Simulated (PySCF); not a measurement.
## Broadened absorption spectrum of C4H9FGe

Compound: C4H9FGe.
Atom-mapped SMILES: `[CH2:1]=[C:2]([CH3:3])[Ge@@H:4]([CH3:5])[F:6]` (hydrogens: H7, H8 on C1; H9, H10, H11 on C3; H12 on Ge4; H13, H14, H15 on C5)

Geometry (PBE0-D3(BJ)/def2-SVP, Å), atoms numbered from 1 in this order:
```
atom  x, y, z in Å
C1    -1.5509    1.3382   -0.4388
C2    -0.9340    0.2033   -0.0897
C3    -1.4322   -1.1624   -0.4572
Ge4    0.7082    0.3453    0.9374
C5     2.2672   -0.2948   -0.0223
F6     0.9371    2.0658    1.1919
H7    -2.4755    1.3248   -1.0296
H8    -1.1566    2.3157   -0.1452
H9    -2.3591   -1.1096   -1.0494
H10   -1.6390   -1.7697    0.4407
H11   -0.6853   -1.7204   -1.0472
H12    0.5909   -0.2745    2.3451
H13    3.1804   -0.1205    0.5642
H14    2.1763   -1.3745   -0.2150
H15    2.3532    0.2296   -0.9846
```

Method: PySCF 2.14.0, density-fitted response routines, TDDFT B3LYP/def2-SVPD, vertical, gas phase, core orbitals frozen in the response. Relativistic effects, spin–orbit coupling among them, are left out although an element past zinc is present.

Computed states:

```json
{"state": "S1", "E (eV)": "6.53", "f": "0.0053"}
{"state": "S2", "E (eV)": "6.60", "f": "0.0073"}
{"state": "S3", "E (eV)": "6.78", "f": "0.129"}
{"state": "S4", "E (eV)": "6.97", "f": "0.217"}
{"state": "S5", "E (eV)": "7.32", "f": "0.013"}
{"state": "S6", "E (eV)": "7.39", "f": "0.025"}
{"state": "S7", "E (eV)": "7.65", "f": "0.016"}
{"state": "S8", "E (eV)": "7.69", "f": "0.013"}
{"state": "S9", "E (eV)": "7.80", "f": "0.038"}
{"state": "S10", "E (eV)": "7.89", "f": "0.0098"}
```

Broadening: Gaussians 0.4 eV wide at half height, area fixed by f = 4.319×10⁻⁹ ∫ε dν̃. The width is an assumption, not a result. The curve ends short of the highest state used, and states not computed would add to its high-energy end.

Task: Give the broadened spectrum and its maxima.

Result: 
(E (eV), ε (L mol⁻¹ cm⁻¹)): (5.93, 1), (5.97, 2), (6.01, 5), (6.05, 10), (6.09, 19), (6.13, 37), (6.16, 59), (6.20, 107), (6.24, 186), (6.28, 314), (6.32, 513), (6.36, 813), (6.40, 1255), (6.44, 1883), (6.47, 2506), (6.51, 3575), (6.55, 4945), (6.59, 6626), (6.63, 8593), (6.67, 10780), (6.71, 13076), (6.75, 15334), (6.78, 16896), (6.82, 18653), (6.86, 19877), (6.90, 20424), (6.94, 20212), (6.98, 19249), (7.02, 17634), (7.05, 16104), (7.09, 13826), (7.13, 11503), (7.17, 9356), (7.21, 7536), (7.25, 6118), (7.29, 5098)

Maxima: 179 nm (6.91 eV), ε about 20000, made up of S3 (32%) and S4 (67%) (ε in L mol⁻¹ cm⁻¹; maxima over ε = 5, shares over 10%).

Task: On this curve, what absorbance would a 10⁻⁴ mol/L sample give at 193 nm over a 1 cm path?

Result: 193 nm is 6.424 eV, where ε is about 1600 L mol⁻¹ cm⁻¹, so A = ε c l ≈ 0.16 (Beer–Lambert, with the gas-phase spectrum and the assumed width).

Task: What would ε be at 6.91 eV, the highest of these maxima, with half the width (0.2 eV)?

Result: About 28100 L mol⁻¹ cm⁻¹ against 20400, a factor of about 1.4; a lone state at its own centre would give exactly 2.

Task: Coming from long wavelengths, where does ε first pass 100 L mol⁻¹ cm⁻¹?

Result: At about 200 nm (6.20 eV), 0.34 eV below S1.

The vertical ionisation energy (ΔSCF) is 9.58 eV, 1.69 eV above S10.

One conformer stands for the species.

Run time: the TDDFT B3LYP/def2-SVPD run behind this (15 atoms in its input) took 2 min of wall time on one thread of Arm Neoverse V2, with a peak memory of 1 GiB. The host was shared with other jobs.
